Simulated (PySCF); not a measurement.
C4H9NSi, SMILES CN=C1C[SiH2]C1.

The structure is a stationary point at ωB97X-D3(BJ)/def2-SVP. This is a generated structure with no PubChem entry under its InChIKey; it may be hypothetical.

Two levels are set side by side: TDA-PBE/def2-SVPD (PySCF) and TDA-CAM-B3LYP/def2-SVPD (PySCF). Vertical, same geometry. The lowest singlet is HOMO→LUMO 99 % with PBE and HOMO→LUMO 79 % with the other functional; states are paired by order. Differences are taken from unrounded values.

| quantity | TDA-PBE |
|---|---|
| lowest singlet excitation (eV) | 4.57 |
| lowest triplet excitation (TDA) (eV) | 3.94 |
| first bright state (f over 0.05) (eV) | 6.42 |
| its oscillator strength | 0.15 |

These are the TDA-PBE values. What does TDA-CAM-B3LYP give? (Estimate from the structure and the level; the computed values follow.)


```csv
quantity,TDA-CAM-B3LYP,TDA-PBE minus TDA-CAM-B3LYP
lowest singlet excitation (eV),5.05,-0.48
lowest triplet excitation (TDA) (eV),4.31,-0.38
first bright state (f over 0.05) (eV),7.32,-0.91
its oscillator strength,0.24,-0.09
```

A lower first singlet is the usual sign of a functional without exact exchange. Differences between two approximate levels are no errors against the true value.

Rough cost on one machine, each run with all the roots and properties that it gave: TDA-CAM-B3LYP against TDA-PBE about 5 times.
